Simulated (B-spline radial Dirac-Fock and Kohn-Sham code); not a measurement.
## The L3-M45M45 Auger spectrum of Fr²²⁺

System: francium as Fr²²⁺ in the configuration [Kr] 4d10 4f14 5s2 5p3.

Input file task.json (cfg lists n, l and occupation; rrms is the nuclear radius in fm):

```json
{"items": [{
  "Z": 87,
  "q": 22,
  "cfg": [[1, 0, 2], [2, 0, 2], [2, 1, 6], [3, 0, 2], [3, 1, 6], [3, 2, 10], [4, 0, 2], [4, 1, 6], [4, 2, 10], [4, 3, 14], [5, 0, 2], [5, 1, 3]],
  "A": 223,
  "rrms": 5.6951,
  "do": ["binding", "quiet", "double"]
}]}
```

Launch: `python xray_run.py task.json out`

These are calculated numbers from a radial B-spline solver; the model is ΔSCF Dirac-Fock with Breit, self-energy and vacuum polarisation, finite nucleus, configuration average. The two-hole levels come from diagonalising the Coulomb interaction among the jj configurations; intensities are independent-particle Coulomb rates. Kinetic energies are from the vacuum level. Correlation energy is missing from these numbers. Open outer shells are spectators and are not coupled to the holes.

```csv
kinetic energy (eV),J,leading jj holes (weight),leading LS term (weight)
8093.3,0,M4M4 (1.00),³P0 (0.53)
8121.9,2,M4M4 (1.00),³F2 (0.63)
8246.8,4,M4M5 (1.00),¹G4 (0.84)
8247.9,1,M4M5 (1.00),³P1 (1.00)
8253.3,2,M4M5 (1.00),³P2 (0.51)
8264.9,3,M4M5 (1.00),³F3 (1.00)
8364.0,0,M5M5 (1.00),¹S0 (0.53)
8388.0,2,M5M5 (1.00),¹D2 (0.49)
8398.3,4,M5M5 (1.00),³F4 (0.84)
```

The intensity is shared as follows: 8246.8 eV 47.5 %, 8398.3 eV 25.3 %, 8388.0 eV 8.0 %, 8264.9 eV 7.9 %, 8253.3 eV 6.1 %, 8121.9 eV 2.7 %, 8364.0 eV 1.5 %, 8247.9 eV 0.5 %, 8093.3 eV 0.5 %.

The strongest line, by its leading LS label ¹G4, lies at 8246.8 eV. The mean weight of the leading component is 1.00 in jj and 0.71 in LS coupling, so jj labels describe these levels better.
